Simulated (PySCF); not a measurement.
Computed IR spectrum (relative IR intensity) of a molecule C4H10N, multiplicity 2. Coordinates come from a PBE-D3(BJ)/def2-SVP optimisation. One conformer was computed; it need not be the lowest. Calculation: PBE-D3(BJ)/def2-SVP (PySCF). Frequencies are harmonic and unscaled.

Lines under 2 % of the strongest are left out, and lines within 2 cm⁻¹ are merged.

| ν (cm⁻¹) | relative intensity |
|---|---|
| 198 | 28 |
| 216 | 51 |
| 325 | 2.4 |
| 335 | 6.5 |
| 437 | 6.7 |
| 448 | 18 |
| 984 | 20 |
| 1104 | 79 |
| 1160 | 14 |
| 1185 | 32 |
| 1296 | 17 |
| 1311 | 7.6 |
| 1331 | 26 |
| 1350 | 7.4 |
| 1416 | 13 |
| 1421 | 12 |
| 1439 | 27 |
| 2962 | 80 |
| 2975 | 27 |
| 3056 | 67 |
| 3067 | 31 |
| 3072 | 100 |
| 3257 | 40 |

Task: Identify the compound among the candidates.
(A) CC[N]CC
(B) [CH2]CNCC
(C) [CH2]C(C)(C)N
(D) CC(C)(C)[NH]

Result: D, CC(C)(C)[NH]
